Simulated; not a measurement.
All-electron atom: Mo IV in [Kr] 4d3 (the NIST ground configuration).

Calculated with a radial shooting solver on a logarithmic mesh with Libxc functionals: scalar-relativistic Kohn-Sham, TASK exchange with Perdew-Wang LDA correlation, spin-unpolarised, spherical densities, finite nucleus; meta-GGA in the generalised Kohn-Sham scheme; Fermi nuclear charge, rms radius 4.4091 fm.

Energy parts (eV):
| part | energy |
|---|---|
| total | -110106.794 |
| kinetic | 113508.101 |
| electron-nucleus | -264120.639 |
| Hartree | 43823.156 |
| exchange-correlation | -3317.412 |

Orbitals (lengths in bohr, moments of r in powers of bohr; r(max) is where P^2 peaks; r(90%) holds 90 % of the orbital's charge):
| orbital | occ. | eigenvalue (eV) | <r^2> | r(90%) | r(max) | <1/r> |
|---|---|---|---|---|---|---|
| 1s | 2 | -19900.48 | 0.001673 | 0.0631 | 0.02288 | 43.51 |
| 2s | 2 | -2855.193 | 0.02793 | 0.238 | 0.1297 | 9.807 |
| 2p | 6 | -2554.909 | 0.02198 | 0.219 | 0.1036 | 9.527 |
| 3s | 2 | -519.2550 | 0.2110 | 0.634 | 0.3839 | 3.373 |
| 3p | 6 | -420.0525 | 0.2158 | 0.651 | 0.3772 | 3.207 |
| 3d | 10 | -258.0363 | 0.2072 | 0.663 | 0.3228 | 2.971 |
| 4s | 2 | -99.1136 | 1.387 | 1.61 | 0.9913 | 1.233 |
| 4p | 6 | -71.8360 | 1.689 | 1.80 | 1.069 | 1.103 |
| 4d | 3 | -32.1795 | 2.865 | 2.40 | 1.296 | 0.8404 |

The highest occupied level is 4d at -32.179 eV. The electron density at the nucleus is 9.275e+04 e/bohr^3 (large components only).

Empty levels of this run are not shown, since the potential may be unsettled where no density lies.

Cost: the run behind this took 0.15 s of wall time on one thread (processor not recorded).
